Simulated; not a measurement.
Reactions of CH$_{4}$FNTe, SMILES `NC(F)[TeH]`.

Gas-phase electronic energies from the program, PBE0-D4/def2-TZVP geometries. CCSD(T)/CBS is the MP2 limit (def2-TZVPP, def2-QZVPP) plus CCSD(T) − MP2 in def2-TZVPP, frozen cores. This one scheme is used for every species. DFT in def2-TZVPP. Elements past krypton have def2 core potentials. For Sn, Te outer-core shells are correlated without core-valence functions, which leaves a few kJ/mol of doubt a bond. One conformer a species, not always the lowest.

```
                                                                        reaction  CCSD/CBS(def2) (kcal/mol)  ωB97X-V (kcal/mol)  PBE-D4 (kcal/mol)  CCSD(T)/CBS(def2) (kcal/mol)
                               `NC(F)[TeH]` + `[SiH3]S` → `S[SiH2][TeH]` + `NCF`                      -29.9               -28.8              -27.9                         -29.2
`NC(F)[TeH]` + `Cl[Si](Cl)(Cl)[SnH3]` → `Cl[Si](Cl)(Cl)[TeH]` + `N[CH](F)[SnH3]`                      -11.4               -11.3               -9.0                         -11.2
                                     `NC(F)[TeH]` + `NBF` → `NB(F)[TeH]` + `NCF`                      -23.0               -22.7              -20.9                         -22.4
                                        `NC(F)[TeH]` + `OCF` → `NC(F)OCF` + H₂Te                       -6.2                -8.8               -3.9                          -5.4
                                 `NC(F)[TeH]` + `C=CCl` → `C=C(Cl)[TeH]` + `NCF`                       -5.3                -4.7               -3.4                          -5.3
```

Largest T1 diagnostic: 0.013, for `N[CH](F)[SnH3]`.

Wall times of runs on species here (3 to 11 atoms): PBE-D4/def2-TZVPP single point (14 runs), 0.3 to 8.6 s each; wB97X-V/def2-TZVPP single point (14 runs), 0.75 to 21 s each; CCSD(T)/def2-QZVPP single point (3 runs), 3 s to 2.8 min each; CCSD(T)/def2-TZVPP single point (14 runs), 0.75 s to 5.8 min each. They ran on 2 to 4 threads of various AMD EPYC, Arm Neoverse and Intel Xeon processors (where recorded). Some hosts were shared, and the program was a development build.
